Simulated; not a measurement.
Question: The americium ion Am12+ is in [Hg] 6p3. Calculated with a radial shooting solver on a logarithmic mesh with Libxc functionals: scalar-relativistic Kohn-Sham, r2SCAN, spin-polarised, spherical densities, finite nucleus; meta-GGA in the generalised Kohn-Sham scheme; Fermi nuclear charge, rms radius of each element as measured or else 0.836 A^(1/3) + 0.57 fm. Open shells are filled with parallel spins first. One electron is removed from 5d, 5p, 6s, 6p in turn, with full relaxation. Which removal costs least, and what does each cost?

Answer: 6p 197.90 eV; 6s 232.63 eV; 5d 325.48 eV; 5p 454.63 eV. The 6p electron leaves first.

Timing: 5 timed runs behind this needed 0.4 to 0.47 s of wall time each (median 0.43 s), on one thread (processor not recorded).
